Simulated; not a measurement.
Program: an electronic-structure code.

Input file:

```yaml
crystal:
  periodic: [false, false, false]
  atoms:
    - { symbol: Si, position_ang: [0.990009, 0.323685, -0.039896] }
    - { symbol: F, position_ang: [0.137041, -0.233147, 1.205308] }
    - { symbol: H, position_ang: [2.393958, 0.39991, 0.389105] }
    - { symbol: H, position_ang: [0.488317, 1.656541, -0.390537] }
    - { symbol: H, position_ang: [0.848022, -0.615462, -1.158177] }
    - { symbol: O, position_ang: [-2.510736, -0.314873, 0.115755] }
    - { symbol: Si, position_ang: [-3.937029, -1.124499, 0.249696] }
    - { symbol: H, position_ang: [-3.731134, -2.587553, 0.281252] }
    - { symbol: H, position_ang: [-4.663013, -0.747423, 1.48057] }
    - { symbol: H, position_ang: [-4.746294, -0.768859, -0.925106] }
    - { symbol: H, position_ang: [-1.850842, -0.421118, 0.788734] }
basis:
  gaussian: { orbitals: "6-31G*" }
hamiltonian:
  xc: hf
neb:
  order_check: false
  images: 5
  f_tol: 0.05
  max_iterations: 8
  final_atoms:
    - { symbol: Si, position: [-0.14190803, -0.12291067, -0.5199906] }
    - { symbol: F, position: [-0.90180223, 0.80318211, 2.66720554] }
    - { symbol: H, position: [0.95921665, -0.75714131, 0.21525672] }
    - { symbol: H, position: [0.08044658, 1.3248595, -0.62270367] }
    - { symbol: H, position: [-0.24586899, -0.7089762, -1.8693442] }
    - { symbol: O, position: [-1.56231168, -0.39727028, 0.29320816] }
    - { symbol: Si, position: [-3.04198961, -1.08429152, 0.0194796] }
    - { symbol: H, position: [-2.87904985, -2.50742973, -0.32137572] }
    - { symbol: H, position: [-3.82637727, -0.94689585, 1.25372822] }
    - { symbol: H, position: [-3.71913441, -0.39290322, -1.0903601] }
    - { symbol: H, position: [-1.30292216, 0.35697917, 1.97160005] }
  initial_path: idpp
```

Run as:

```bash
$ dft run input.yaml --threads 1 --pin off --max-ram 2048MiB --backend cpu --events-out ev --progress --plain --runs-dir out
```

Question: What does the program answer?

Answer: The input was rejected before any iteration.

```
Error: 11 input errors — fix all and re-run
  1. invalid value for `neb.final_atoms`: atom 0 takes position alone, and under basis.gaussian position_ang alone
  2. invalid value for `neb.final_atoms`: atom 1 takes position alone, and under basis.gaussian position_ang alone
  3. invalid value for `neb.final_atoms`: atom 2 takes position alone, and under basis.gaussian position_ang alone
  4. invalid value for `neb.final_atoms`: atom 3 takes position alone, and under basis.gaussian position_ang alone
  5. invalid value for `neb.final_atoms`: atom 4 takes position alone, and under basis.gaussian position_ang alone
  6. invalid value for `neb.final_atoms`: atom 5 takes position alone, and under basis.gaussian position_ang alone
  7. invalid value for `neb.final_atoms`: atom 6 takes position alone, and under basis.gaussian position_ang alone
  8. invalid value for `neb.final_atoms`: atom 7 takes position alone, and under basis.gaussian position_ang alone
  9. invalid value for `neb.final_atoms`: atom 8 takes position alone, and under basis.gaussian position_ang alone
 10. invalid value for `neb.final_atoms`: atom 9 takes position alone, and under basis.gaussian position_ang alone
 11. invalid value for `neb.final_atoms`: atom 10 takes position alone, and under basis.gaussian position_ang alone
```

Cost: the run behind this (11 atoms in its input) lasted 0.02 s of wall time on one thread of Arm Neoverse V2. The host was shared with other jobs. The program was a development build.
